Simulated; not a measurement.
**Molecular dynamics of H$_{14}$SO$_{6}$**

Input file:

```yaml
crystal:
  lattice:
    - [6.214465, 0.0, 0.0]
    - [0.0, 6.214465, 0.0]
    - [0.0, 0.0, 6.214465]
  atoms:
    - { symbol: O, position: [0.02764367, 1.12484514, 0.72705717] }
    - { symbol: H, position: [-0.10923467, 1.08047564, 0.66528337] }
    - { symbol: H, position: [0.07214572, 1.00773999, 0.8218188] }
    - { symbol: O, position: [0.16166676, 0.79178539, 0.99767781] }
    - { symbol: H, position: [0.05359009, 0.71294874, 1.07903617] }
    - { symbol: H, position: [0.1824139, 0.6957934, 0.87163176] }
    - { symbol: O, position: [0.62671851, 0.08371214, 0.52083608] }
    - { symbol: H, position: [0.69847513, 0.14739837, 0.39514375] }
    - { symbol: H, position: [0.55323101, -0.04431744, 0.46530144] }
    - { symbol: O, position: [0.44497723, 0.70389651, 0.32706461] }
    - { symbol: H, position: [0.35892094, 0.7411489, 0.19918325] }
    - { symbol: H, position: [0.55162896, 0.60347603, 0.27550501] }
    - { symbol: O, position: [0.21377607, 0.52324161, 0.67185601] }
    - { symbol: H, position: [0.27236156, 0.56329034, 0.53191303] }
    - { symbol: H, position: [0.14356186, 0.38209486, 0.66312933] }
    - { symbol: O, position: [0.55383902, 0.35618182, 0.89015456] }
    - { symbol: H, position: [0.58792754, 0.24954437, 0.78061383] }
    - { symbol: H, position: [0.43579435, 0.4359457, 0.82244931] }
    - { symbol: S, position: [0.92708805, 0.3761728, 0.21841079] }
    - { symbol: H, position: [0.76889455, 0.38866297, 0.06429518] }
    - { symbol: H, position: [1.05042385, 0.25940983, 0.08259343] }
basis:
  ecutwfc: 500.0
kpoints:
  mp_grid: { grid: [1, 1, 1] }
hamiltonian:
  xc: r2scan
  dispersion: d3bj
scf:
  occupations: { method: fermi_dirac, width: 0.02 }
  lower_state_search: "off"
md:
  timestep: 0.5
  n_steps: 30
  ensemble: nvt_langevin
  temperature: 1000.0
  initial_velocities: maxwell_boltzmann
  seed: 722464
  friction: 0.02
```

Run as:

```bash
$ dft run input.yaml --threads 1 --pin off --max-ram 3072MiB --backend cpu --events-out ev --progress --plain --runs-dir out
```

It starts from a partly relaxed structure (largest force component 0.49 eV/Å).

Output, in part (one step line in 2):

```
md step     0: t =     0.00 fs  T =   952.4 K  F+E_penalty+E_count = -4543.43820904 eV  E_kin = 2.585200 eV  (9 SCF iters)
md step     2: t =     1.00 fs  T =   896.0 K  F+E_penalty+E_count = -4543.23277051 eV  E_kin = 2.432166 eV  (8 SCF iters)
md step     4: t =     2.00 fs  T =   742.9 K  F+E_penalty+E_count = -4542.85572207 eV  E_kin = 2.016461 eV  (8 SCF iters)
md step     6: t =     3.00 fs  T =   742.0 K  F+E_penalty+E_count = -4542.77818529 eV  E_kin = 2.014071 eV  (6 SCF iters)
md step     8: t =     4.00 fs  T =   776.8 K  F+E_penalty+E_count = -4542.92865682 eV  E_kin = 2.108482 eV  (6 SCF iters)
md step    10: t =     5.00 fs  T =   819.2 K  F+E_penalty+E_count = -4542.90272342 eV  E_kin = 2.223645 eV  (8 SCF iters)
md step    12: t =     6.00 fs  T =   688.0 K  F+E_penalty+E_count = -4542.61372359 eV  E_kin = 1.867547 eV  (6 SCF iters)
md step    14: t =     7.00 fs  T =   652.4 K  F+E_penalty+E_count = -4542.35585280 eV  E_kin = 1.771040 eV  (6 SCF iters)
md step    16: t =     8.00 fs  T =   663.3 K  F+E_penalty+E_count = -4542.35697529 eV  E_kin = 1.800405 eV  (6 SCF iters)
md step    18: t =     9.00 fs  T =   754.7 K  F+E_penalty+E_count = -4542.57239809 eV  E_kin = 2.048654 eV  (6 SCF iters)
md step    20: t =    10.00 fs  T =   789.8 K  F+E_penalty+E_count = -4542.55762530 eV  E_kin = 2.143891 eV  (8 SCF iters)
md step    22: t =    11.00 fs  T =   726.8 K  F+E_penalty+E_count = -4542.25617513 eV  E_kin = 1.972867 eV  (6 SCF iters)
md step    24: t =    12.00 fs  T =   634.0 K  F+E_penalty+E_count = -4542.00745502 eV  E_kin = 1.721069 eV  (6 SCF iters)
md step    26: t =    13.00 fs  T =   693.7 K  F+E_penalty+E_count = -4542.13919519 eV  E_kin = 1.882983 eV  (6 SCF iters)
md step    28: t =    14.00 fs  T =   740.8 K  F+E_penalty+E_count = -4542.32586350 eV  E_kin = 2.010980 eV  (6 SCF iters)
md step    30: t =    15.00 fs  T =   638.0 K  F+E_penalty+E_count = -4542.18447472 eV  E_kin = 1.731838 eV  (8 SCF iters)
```

All steps were run. The mean temperature of the second half is 29 % below the set value. A run of 0.015 ps of so small a system gives no equilibrium averages. Limits of this set-up: coarse k mesh.

Mean squared displacements from the first frame to the last, about the centre of mass: O 0.03 Å², H 0.20 Å², S 0.01 Å².

Last frame:

```xyz
21
Lattice="6.2145 0.0000 0.0000 0.0000 6.2145 0.0000 0.0000 0.0000 6.2145" Properties=species:S:1:pos:R:3
O 0.200 7.091 4.332
H -0.730 6.771 4.122
H 0.361 6.566 5.189
O 0.995 4.882 6.140
H 0.384 4.193 6.465
H 1.188 4.483 5.259
O 4.034 0.598 3.350
H 4.336 1.213 2.693
H 3.370 0.048 2.984
O 2.670 4.197 2.111
H 1.853 4.616 1.710
H 3.423 4.272 1.488
O 1.313 3.342 4.245
H 1.800 3.195 3.387
H 0.662 2.577 4.264
O 3.509 2.325 5.610
H 3.343 2.043 4.711
H 2.810 2.993 5.735
S 5.718 2.263 1.397
H 5.122 2.195 0.169
H 6.858 1.887 0.951
```

Time of the run: 6.2 min on 1 thread of Intel(R) Xeon(R) Platinum 8488C (Sapphire Rapids) (shared host), peak memory 0.86 GiB.
